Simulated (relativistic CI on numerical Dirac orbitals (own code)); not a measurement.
**Fr¹⁴⁺: computed level list**

Method of calculation: Dirac-Coulomb-Breit CI, KLI orbitals optimised for each configuration, QED by a radiative potential, unscaled Slater integrals (own radial code, finite nucleus).

Configuration list (outside the closed core [Kr] 4d10 4f14): 5s2 5p6 5d5, 5s2 5p6 5d4 5f, 5s2 5p5 5d6, 5s2 5p6 5d4 6s, 5s2 5p6 5d4 6p, 5s2 5p6 5d4 5g, 5s 5p6 5d6, 5s2 5p5 5d5 5f, 5s2 5p6 5d3 5f 6s, 5s2 5p6 5d3 6s 6p, 5s2 5p6 5d4 6d, 5s2 5p5 5d5 5g, 5s2 5p6 5d4 7s, 5s 5p6 5d5 5f, 5s2 5p6 5d3 6s2, 5s2 5p6 5d2 5f 6s2, 5s2 5p6 5d2 6s2 6p, 5s2 5p6 5d2 5g 6s2, 5s2 5p6 5d3 6p2, 5s2 5p6 5d2 5f 6p2, 5s2 5p6 5d2 6s 6p2, 5s2 5p6 5d2 6p3, 5s2 5p6 5d2 5g 6p2, 5p6 5d7, 5p5 5d8. Double excitations out of closed p, d and f shells are left out; levels of such configurations are missing from the list, as are those of other unlisted configurations, and high levels can miss mixing partners. These lack a partner that the ground configuration has and come out too high: 5s2 5p5 5d5 5f, 5s2 5p5 5d5 5g.

The lowest level is 5s2 5p6 5d5 6S_5/2, with 36 % of that term; Hund's rules for 5s2 5p6 5d5 give 6S with J = 5/2, in agreement.

```tsv
No.	Configuration	Term	J	E (cm⁻¹)	%	Landé g	Lifetime (s)
1	5s2 5p6 5d5	6S	5/2	0.0	36	1.579	
2	5s2 5p6 5d5	6S	5/2	31853.1	33	1.231	8.50e-04
3	5s2 5p6 5d5	4G	7/2	51031.1	43	1.146	1.41e-03
4	5s2 5p6 5d5	4D	3/2	53805.4	45	1.245	4.27e-04
5	5s2 5p6 5d5	4G	11/2	53999.4	46	1.142	
6	5s2 5p6 5d5	4G	9/2	59715.4	48	1.154	7.42e-02
7	5s2 5p6 5d5	4D	5/2	62619.8	38	1.139	1.53e-03
8	5s2 5p6 5d5	4P	1/2	66822.3	51	1.761	1.27e-02
9	5s2 5p6 5d5	2F	7/2	73336.8	33	1.117	6.57e-03
10	5s2 5p6 5d5	2D	5/2	84043.8	37	1.223	2.70e-04
11	5s2 5p6 5d5	4D	7/2	91910.3	49	1.215	5.93e-04
12	5s2 5p6 5d5	2D	3/2	92817.2	51	0.792	1.38e-03
13	5s2 5p6 5d5	2I	11/2	93241.4	55	1.069	8.20e-04
14	5s2 5p6 5d5	4G	9/2	97664.2	44	1.146	8.40e-04
15	5s2 5p6 5d5	4D	1/2	100720.8	70	0.687	4.53e-04
16	5s2 5p6 5d5	2I	13/2	101928.8	99	1.076	3.76e-03
17	5s2 5p6 5d5	4P	3/2	106043.6	52	1.202	2.11e-04
18	5s2 5p6 5d5	2F	5/2	107515.2	42	1.012	4.22e-04
19	5s2 5p6 5d5	2H	9/2	117905.2	51	1.112	2.87e-04
20	5s2 5p6 5d5	2G	7/2	119546.8	60	0.993	1.24e-03
21	5s2 5p6 5d5	4F	5/2	123380.0	58	1.040	3.14e-04
22	5s2 5p6 5d5	2D	3/2	127510.7	85	0.818	7.56e-04
23	5s2 5p6 5d5	2S	1/2	133936.3	46	1.874	3.28e-04
24	5s2 5p6 5d5	2F	7/2	133959.5	45	1.061	4.55e-04
25	5s2 5p6 5d5	4P	5/2	142020.2	36	1.239	1.25e-04
26	5s2 5p6 5d5	2G	9/2	144823.3	63	1.105	7.26e-04
27	5s2 5p6 5d5	4F	7/2	155086.3	34	1.197	1.86e-04
28	5s2 5p6 5d5	2H	11/2	158570.2	62	1.072	2.08e-04
29	5s2 5p6 5d5	2D	3/2	162423.3	52	0.906	1.52e-04
30	5s2 5p6 5d5	2D	5/2	169593.7	65	1.136	2.25e-04
```

Energies count from the lowest computed level; lifetimes are radiative, by E1, M1, E2, M2, E3 decay to levels of this space only; some are left blank where a channel outside the calculation adds to the decay or the decay crosses a small, uncertain gap.

The mean weight of the leading LS term, summed over parents, in these 30 levels is 51 %, and that of the leading jj configuration (from the same eigenvectors) 83 %, so jj coupling describes them better and the LS labels are nominal.

At this charge energies of transitions that change n are usually good to better than 1 %, and those within a shell (Δn = 0) to a few per cent. Terms inside the open d or f shell come out 10 to 20 % too wide with unscaled integrals. Levels and lines within the n = 5 or 6 shells can be off by up to 10 % or somewhat more, and those that change n by about 2 %, since core polarisation is missing.

LS names give the leading component of a level, which can be under half, so a name can repeat, a term be missing and a line seem to break the LS rules.

The calculation behind this took 13 s of wall time on one thread of Intel Xeon 6975P-C (Granite Rapids). The host was shared, so the time is rough.
